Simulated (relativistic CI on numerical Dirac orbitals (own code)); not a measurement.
Sensitivity of the levels of U29+ to α

Computed by Dirac-Coulomb-Breit CI, KLI orbitals optimised for each configuration, derivatives by finite differences, unscaled Slater integrals, QED left out (own radial code, finite nucleus).

Configuration list (outside the closed core [Kr] 4d10): 4f14.5s2.5p, 4f14.5s.5p2, 4f14.5s2.5d, 4f14.5p3, 4f14.5s.5p.5d, 4f14.5s2.5f, 4f12.5s2.5p3, 4f14.5p.5d2. Levels of other configurations are missing.

With x = (α/α₀)² − 1 an excitation energy changes as ω = ω₀ + qx; K = 2q/ω₀ is the relative enhancement. Terms are leading LS components, so labels can repeat.

Lowest level 4f14.5s2.5p 2P°_1/2.

```tsv
Level	ω₀ (cm⁻¹)	q (cm⁻¹)
4f14.5s.5p2 4P_1/2	548534	139500
4f14.5s2.5p 2P°_3/2	568606	798800
4f14.5s.5p2 4P_3/2	1043621	922200
4f14.5s.5p2 2D_5/2	1092052	927400
4f14.5s.5p2 2D_3/2	1158210	920600
4f14.5s.5p2 2P_1/2	1171357	907500
4f14.5s2.5d 2D_3/2	1472259	843300
4f14.5s2.5d 2D_5/2	1554293	1.107e+06
4f14.5s.5p2 4P_5/2	1666019	1.55e+06
4f14.5p3 2P°_3/2	1696118	1.055e+06
4f14.5s.5p2 2S_1/2	1738453	1.71e+06
4f14.5s.5p2 2P_3/2	1759890	1.688e+06
4f14.5s.5p.5d 4F°_3/2	1896566	966900
4f14.5s.5p.5d 4F°_5/2	1935911	984600
4f14.5s.5p.5d 4D°_1/2	2003686	971800
4f14.5s.5p.5d 4D°_3/2	2006688	980800
4f14.5s.5p.5d 4P°_5/2	2041024	1.078e+06
4f14.5s.5p.5d 4F°_7/2	2071861	1.092e+06
4f14.5s.5p.5d 2F°_5/2	2098460	1.119e+06
4f14.5s.5p.5d 2D°_3/2	2103028	1.181e+06
4f14.5p3 2D°_5/2	2261447	1.78e+06
4f14.5p3 2D°_3/2	2261563	1.73e+06
4f14.5p3 2P°_1/2	2290959	1.843e+06
```

At this charge energies of transitions that change n are usually good to better than 1 %, and those within a shell (Δn = 0) to a few per cent.

Q: Which transition from the lowest level has the largest |K|?

A: 4f14.5s2.5p 2P°_3/2 at 568606 cm⁻¹, K = 2.81.
